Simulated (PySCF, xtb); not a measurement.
C3H6OSi, SMILES O=C1CC[SiH2]1.

GFN2-xTB run with xtb at its own geometry gives an orbital gap of 2.50 eV and a dipole moment of 3.18 D.

Geometry optimised at ωB97X-D3(BJ)/def2-SVP. The structure was generated by enumeration, and PubChem lists no compound with its InChIKey, so it may never have been made.

Task: What does PBE/def2-TZVP run with PySCF give? (The exact figures need the calculation; the answer reports its results.)

Result: gap 2.78 eV (levels -5.33 and -2.56 eV), dipole 2.62 D.
